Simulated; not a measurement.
CH₃Al₂I, SMILES `[I][Al]1[CH2][AlH]1`, 7 atoms. The species carries charge 0 and has multiplicity 1. Correlated methods include outer-core shells of I, which these sets cover unevenly. I: def2 effective core potential. All runs use 2 threads of an Arm Neoverse V1 on a shared host. Correlated methods freeze the cores.

(1) How many basis functions does each run have, and how long does it take? RKS B3LYP-D4/def2-TZVPP energy and forces; RKS PBE0-D4/def2-SVP energy; RKS PBE0-D4/def2-QZVPP energy; RKS PBE0-D4/def2-TZVP frequencies; RHF-CCSD(T)/def2-SVP energy; RKS ωB97M-V/def2-SVP energy; RKS B97M-V/def2-TZVPP energy; RKS PBE-D4/def2-TZVPP energy and forces; RKS PBE0-D4/def2-TZVP relaxation (10 steps); RKS ωB97M-V/def2-QZVPP energy; RHF-CCSD(T)/def2-TZVPP energy; direct RPA on PBE orbitals/def2-TZVPP energy. (Estimate.)

Results:

(1) Computed: Other jobs shared the machine, so times are rough.

```json
{"level": "RKS PBE0-D4/def2-SVP", "job": "energy", "functions": "91", "wall time": "2.2 s", "peak host memory (GiB)": "0.18"}
{"level": "RKS PBE-D4/def2-TZVPP", "job": "energy and forces", "functions": "207", "wall time": "3.7 s", "peak host memory (GiB)": "0.25"}
{"level": "RHF-CCSD(T)/def2-SVP", "job": "energy", "functions": "91", "wall time": "4.8 s", "peak host memory (GiB)": "0.3"}
{"level": "RKS B3LYP-D4/def2-TZVPP", "job": "energy and forces", "functions": "207", "wall time": "7 s", "peak host memory (GiB)": "0.56"}
{"level": "direct RPA on PBE orbitals/def2-TZVPP", "job": "energy", "functions": "207", "wall time": "9 s", "peak host memory (GiB)": "0.46"}
{"level": "RKS ωB97M-V/def2-SVP", "job": "energy", "functions": "91", "wall time": "11 s", "peak host memory (GiB)": "0.29"}
{"level": "RKS PBE0-D4/def2-QZVPP", "job": "energy", "functions": "369", "wall time": "14 s", "peak host memory (GiB)": "1.1"}
{"level": "RKS B97M-V/def2-TZVPP", "job": "energy", "functions": "207", "wall time": "15 s", "peak host memory (GiB)": "0.33"}
{"level": "RKS ωB97M-V/def2-QZVPP", "job": "energy", "functions": "369", "wall time": "35 s", "peak host memory (GiB)": "1.4"}
{"level": "RKS PBE0-D4/def2-TZVP", "job": "relaxation (10 steps)", "functions": "173", "wall time": "54 s", "peak host memory (GiB)": "0.44"}
{"level": "RHF-CCSD(T)/def2-TZVPP", "job": "energy", "functions": "207", "wall time": "120 s", "peak host memory (GiB)": "2.7"}
{"level": "RKS PBE0-D4/def2-TZVP", "job": "frequencies", "functions": "173", "wall time": "2.8 min", "peak host memory (GiB)": "0.44"}
```

B3LYP here is the variant with VWN-RPA as its local correlation; programs differ in this.
